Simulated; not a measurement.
Reactions of `[CH3][SnH2][SiH2]F`.

Program: an electronic-structure code. Geometries: PBE0-D4/def2-TZVP. ΔE: electronic, gas phase. CBS: MP2 limit from def2 TZ/QZ plus the TZ coupled-cluster correction, frozen cores. This one scheme is used for every species. Functionals use def2-TZVPP. B3LYP here is the variant with VWN-RPA as its local correlation; programs differ in this. Triplets are unrestricted, without spin–orbit coupling. Elements past krypton have def2 core potentials. For Sn outer-core shells are correlated without core-valence functions, which leaves a few kJ/mol of doubt a bond. Each species was taken in one conformer, which may not be the lowest.

| reaction | B3LYP-D4 (kcal/mol) | PBE0-D4 (kcal/mol) | r2SCAN-D4 (kcal/mol) | CCSD(T)/CBS(def2) (kcal/mol) |
| --- | --- | --- | --- | --- |
| `[CH3][SnH2][SiH2]F` + H₂ → `F[SiH2][SnH3]` + CH₄ | -11.2 | -11.2 | -10.9 | -9.1 |
| `[CH3][SnH2][SiH2]F` + HCl → `[CH3][SnH2][SiH2]Cl` + H–F | 7.0 | 4.5 | 6.6 | 5.6 |
| `[CH3][SnH2][SiH2]F` + `COB(F)S` → `[CH3][SnH2][SiH2]S` + `COB(F)F` | -4.4 | -5.9 | -4.8 | -4.7 |
| `[CH3][SnH2][SiH2]F` → `[CH3][SnH3]` + `F[SiH]` | 50.8 | 55.5 | 56.6 | 52.9 |
| `[CH3][SnH2][SiH2]F` + `C=CC=S` → `F[SiH2]C=S` + `C=[CH][SnH2][CH3]` | 13.0 | 14.4 | 14.1 | 9.1 |
| `[CH3][SnH2][SiH2]F` + ethanol → `CC[O][SnH2][CH3]` + `F[SiH3]` | -1.4 | 2.1 | -0.8 | -2.4 |
| `[CH3][SnH2][SiH2]F` → `F[CH2][SnH2][SiH3]` | 53.1 | 52.5 | 53.8 | 55.9 |
| `[CH3][SnH2][SiH2]F` + HCl → `[CH3][SnH2][Cl]` + `F[SiH3]` | -19.9 | -17.9 | -19.7 | -20.0 |
| `[CH3][SnH2][SiH2]F` → `[CH2]` (triplet) + `F[SiH2][SnH3]` | 107.9 | 108.8 | 104.2 | 111.2 |
| `[CH3][SnH2][SiH2]F` + H–F → `[CH3][SnH2][F]` + `F[SiH3]` | -12.0 | -8.1 | -12.0 | -10.6 |

Largest T1 diagnostic: 0.016, for `C=CC=S`.

Wall times of runs on species here (2 to 15 atoms): PBE0-D4/def2-TZVPP single point (22 runs), 0.05 to 16 s each on 2 to 4 threads, plus one NVIDIA H100 GPU for one of the runs; PBE0-D4/def2-TZVP vibrational analysis (16 runs), 0.15 s to 1.9 min each on 2 to 4 threads. They ran on various AMD EPYC, Arm Neoverse and Intel Xeon processors (where recorded). Some hosts and some GPUs were shared with other jobs. The program was a development build.
